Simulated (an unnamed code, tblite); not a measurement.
Removing and adding an electron: NbS(OMe)3 (C₃H₉NbO₃S). Charge 0, multiplicity 1. Geometry: PBE-D4/def2-SVP. The unnamed code, gas phase; energy differences of separate SCF runs; the oxidised species was run as a doublet alone; the reduced species was run as a doublet alone.

```xyz
17

Nb   -0.0444    0.0274    0.0872
S    -0.9874    0.6216    1.9603
O     0.1595   -1.8503    0.1084
C    -0.0255   -3.0635    0.7906
H    -0.4876   -2.8929    1.7885
H     0.9515   -3.5751    0.9335
H    -0.6871   -3.7368    0.2027
O     1.6338    0.8881   -0.0176
C     2.5722    1.7493    0.5733
H     2.1958    2.1427    1.5438
H     2.7820    2.6078   -0.1016
H     3.5272    1.2090    0.7548
O    -1.1710    0.5690   -1.3289
C    -2.3595    1.1965   -1.7355
H    -2.9518    1.5352   -0.8565
H    -2.9792    0.4922   -2.3326
H    -2.1286    2.0797   -2.3706
```

In the def2 sets Nb takes a core potential; there is no spin–orbit coupling. The xTB rows come from tblite. HOMO above LUMO, or a gap near zero within one spin, warns that the state may not be the lowest or that an electron is smeared out.

```
             level  −HOMO (eV)  vertical IE (eV)  −LUMO (eV)  vertical EA (eV)  HOMO–LUMO gap (eV)  IE − EA (eV)                                                                   remarks
          GFN1-xTB       10.55             13.36        8.04              5.40                2.50          7.96                                                                         –
          GFN2-xTB       10.84             13.44        7.67              5.02                3.17          8.42                                                                         –
  PBE-D4/def2-TZVP        6.13              8.81        2.09                 –                4.04             –                                gap within one spin near zero (+1 doublet)
 PBE-D4/def2-TZVPD        6.17                 –        2.14             -0.30                4.03             –  HOMO above zero (-1 doublet), gap within one spin near zero (-1 doublet)
 BLYP-D4/def2-TZVP        5.95              8.70        1.94                 –                4.01             –                                gap within one spin near zero (+1 doublet)
BLYP-D4/def2-TZVPD        5.99                 –        2.00             -0.38                3.99             –  HOMO above zero (-1 doublet), gap within one spin near zero (-1 doublet)
 PBE0-D4/def2-TZVP        7.30              9.08        1.36                 –                5.93             –                                                                         –
PBE0-D4/def2-TZVPD        7.32                 –        1.40             -0.12                5.91             –                                              HOMO above zero (-1 doublet)
```

   A HOMO above zero means that the electron is unbound at that level or that self-interaction error raises the level; the energy of removing that electron tells which. Raw xTB energy differences between charge states are shifted by several eV; the methods need an empirical correction for them. A negative affinity means that the extra electron isn't bound; its size then hangs on the basis.

Wall-clock times with 17 atoms in the input: PBE-D4/def2-TZVP single point in the unnamed code (2 runs), 4.2 to 17 s each on one NVIDIA H100 GPU, with 2 threads; BLYP-D4/def2-TZVP single point in the unnamed code (2 runs), 4.6 to 17 s each on one NVIDIA H100 GPU, with 2 threads; BLYP-D4/def2-TZVPD single point in the unnamed code (2 runs), 4 to 18 s each on one NVIDIA H100 GPU, with 2 threads; PBE-D4/def2-TZVPD single point in the unnamed code (2 runs), 4.8 to 20 s each on one NVIDIA H100 GPU, with 2 threads; PBE0-D4/def2-TZVPD single point in the unnamed code (2 runs), 4.6 to 22 s each on one NVIDIA H100 GPU, with 2 threads; PBE0-D4/def2-TZVP single point in the unnamed code (2 runs), 7 to 31 s each on one NVIDIA H100 GPU, with 2 threads. They ran on 2 threads of AMD EPYC 7R13, plus one NVIDIA H100 GPU. The times give a sense of scale, and aren't a controlled comparison. The hosts and some GPUs were shared with other jobs. The unnamed code was a development build.
